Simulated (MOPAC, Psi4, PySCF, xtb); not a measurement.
Conformational energy of SMILES CC(C)(C)[SiH2][SiH2]S (C4H14SSi2). Scanned: dihedral C2–Si5–Si6–S7; all other coordinates were relaxed at GFN2-xTB. GFN2-xTB can order the conformers of Si and Ge chains otherwise than DFT does. Points at φ and −φ are mirror images. Heavy atoms are numbered in the order of the SMILES CC(C)(C)[SiH2][SiH2]S, hydrogens after them in the order of the atoms that carry them; the mirror image has the same energies with the sign of each dihedral reversed.

RHF/3-21G = restricted Hartree-Fock/3-21G, density fitting // GFN2-xTB (PySCF); GFN1-xTB // GFN2-xTB (xtb); PM3, restricted, heats of formation // GFN2-xTB (MOPAC); PBE-D3(BJ)/def2-SVP // GFN2-xTB (Psi4).

Energies relative to the lowest point of each profile, in kcal/mol; the last columns give the difference from PBE-D3(BJ):

```json
[
 {"φ / °": "-150", "RHF/3-21G": "1.17", "GFN1-xTB": "0.08", "PM3": "0.35", "PBE-D3(BJ)/def2-SVP": "1.48", "RHF/3-21G − PBE-D3(BJ)/def2-SVP": "-0.30", "GFN1-xTB − PBE-D3(BJ)/def2-SVP": "-1.39", "PM3 − PBE-D3(BJ)/def2-SVP": "-1.13"},
 {"φ / °": "-120", "RHF/3-21G": "1.04", "GFN1-xTB": "0.18", "PM3": "0.13", "PBE-D3(BJ)/def2-SVP": "1.48", "RHF/3-21G − PBE-D3(BJ)/def2-SVP": "-0.44", "GFN1-xTB − PBE-D3(BJ)/def2-SVP": "-1.30", "PM3 − PBE-D3(BJ)/def2-SVP": "-1.35"},
 {"φ / °": "-90", "RHF/3-21G": "0.38", "GFN1-xTB": "0.08", "PM3": "0.00", "PBE-D3(BJ)/def2-SVP": "0.53", "RHF/3-21G − PBE-D3(BJ)/def2-SVP": "-0.15", "GFN1-xTB − PBE-D3(BJ)/def2-SVP": "-0.45", "PM3 − PBE-D3(BJ)/def2-SVP": "-0.53"},
 {"φ / °": "-60", "RHF/3-21G": "0.00", "GFN1-xTB": "0.00", "PM3": "0.01", "PBE-D3(BJ)/def2-SVP": "0.01", "RHF/3-21G − PBE-D3(BJ)/def2-SVP": "-0.01", "GFN1-xTB − PBE-D3(BJ)/def2-SVP": "-0.01", "PM3 − PBE-D3(BJ)/def2-SVP": "0.00"},
 {"φ / °": "-30", "RHF/3-21G": "0.31", "GFN1-xTB": "0.05", "PM3": "0.18", "PBE-D3(BJ)/def2-SVP": "0.00", "RHF/3-21G − PBE-D3(BJ)/def2-SVP": "0.31", "GFN1-xTB − PBE-D3(BJ)/def2-SVP": "0.05", "PM3 − PBE-D3(BJ)/def2-SVP": "0.18"},
 {"φ / °": "0", "RHF/3-21G": "0.75", "GFN1-xTB": "0.16", "PM3": "0.32", "PBE-D3(BJ)/def2-SVP": "0.41", "RHF/3-21G − PBE-D3(BJ)/def2-SVP": "0.35", "GFN1-xTB − PBE-D3(BJ)/def2-SVP": "-0.25", "PM3 − PBE-D3(BJ)/def2-SVP": "-0.09"},
 {"φ / °": "30", "RHF/3-21G": "0.31", "GFN1-xTB": "0.05", "PM3": "0.18", "PBE-D3(BJ)/def2-SVP": "0.00", "RHF/3-21G − PBE-D3(BJ)/def2-SVP": "0.31", "GFN1-xTB − PBE-D3(BJ)/def2-SVP": "0.05", "PM3 − PBE-D3(BJ)/def2-SVP": "0.18"},
 {"φ / °": "60", "RHF/3-21G": "0.00", "GFN1-xTB": "0.00", "PM3": "0.01", "PBE-D3(BJ)/def2-SVP": "0.01", "RHF/3-21G − PBE-D3(BJ)/def2-SVP": "-0.01", "GFN1-xTB − PBE-D3(BJ)/def2-SVP": "-0.01", "PM3 − PBE-D3(BJ)/def2-SVP": "0.00"},
 {"φ / °": "90", "RHF/3-21G": "0.38", "GFN1-xTB": "0.08", "PM3": "0.00", "PBE-D3(BJ)/def2-SVP": "0.53", "RHF/3-21G − PBE-D3(BJ)/def2-SVP": "-0.15", "GFN1-xTB − PBE-D3(BJ)/def2-SVP": "-0.45", "PM3 − PBE-D3(BJ)/def2-SVP": "-0.53"},
 {"φ / °": "120", "RHF/3-21G": "1.04", "GFN1-xTB": "0.18", "PM3": "0.13", "PBE-D3(BJ)/def2-SVP": "1.48", "RHF/3-21G − PBE-D3(BJ)/def2-SVP": "-0.44", "GFN1-xTB − PBE-D3(BJ)/def2-SVP": "-1.30", "PM3 − PBE-D3(BJ)/def2-SVP": "-1.35"},
 {"φ / °": "150", "RHF/3-21G": "1.17", "GFN1-xTB": "0.08", "PM3": "0.35", "PBE-D3(BJ)/def2-SVP": "1.48", "RHF/3-21G − PBE-D3(BJ)/def2-SVP": "-0.30", "GFN1-xTB − PBE-D3(BJ)/def2-SVP": "-1.39", "PM3 − PBE-D3(BJ)/def2-SVP": "-1.13"},
 {"φ / °": "180", "RHF/3-21G": "1.09", "GFN1-xTB": "0.18", "PM3": "0.47", "PBE-D3(BJ)/def2-SVP": "1.40", "RHF/3-21G − PBE-D3(BJ)/def2-SVP": "-0.31", "GFN1-xTB − PBE-D3(BJ)/def2-SVP": "-1.22", "PM3 − PBE-D3(BJ)/def2-SVP": "-0.93"}
]
```

RHF/3-21G is furthest from PBE-D3(BJ)/def2-SVP at -120 (-0.44 kcal/mol, below); its mean absolute difference over the points is 0.26 kcal/mol.

GFN1-xTB is furthest from PBE-D3(BJ)/def2-SVP at -150 (-1.39 kcal/mol, below); its mean absolute difference over the points is 0.66 kcal/mol.

PM3 is furthest from PBE-D3(BJ)/def2-SVP at -120 (-1.35 kcal/mol, below); its mean absolute difference over the points is 0.62 kcal/mol.
